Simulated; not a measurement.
Coulomb parameter of the 6d shell of the dubnium ion Db+ in the model configuration [Rn] 5f14 6d1 7s2 7p1, as a second difference U = [E(n + 1) + E(n - 1) - 2 E(n)] / (1)^2 with all orbitals relaxed. "Bare": the charge of the atom changes with n. "Screened": the 7p shell takes up the change at fixed total charge, which measures U(6d,6d) + U(7p,7p) - 2 U(6d,7p). All-electron calculation, Dirac Kohn-Sham, LDA (Slater exchange, Perdew-Wang correlation), spin-unpolarised, spherical densities, finite nucleus; open shells are shared between the two j in proportion to 2j + 1; Fermi nuclear charge, rms radius 5.96 fm (estimated from 0.836 A^(1/3) + 0.57 fm). Program: a radial shooting solver on a logarithmic mesh with Libxc functionals.

case	configuration	E - E(n) (eV)
start	[Rn] 5f14 6d1 7s2 7p1	0.000
bare +1	[Rn] 5f14 6d2 7s2 7p1	-9.172
bare -1	[Rn] 5f14 7s2 7p1	17.963
screened +1	[Rn] 5f14 6d2 7s2	-4.503
screened -1	[Rn] 5f14 7s2 7p2	5.799

U(bare) = 8.792 eV, U(screened by 7p) = 1.295 eV.

Run times: 5 timed runs behind this took 0.26 to 0.3 s of wall time each (median 0.28 s), on one thread (processor not recorded).
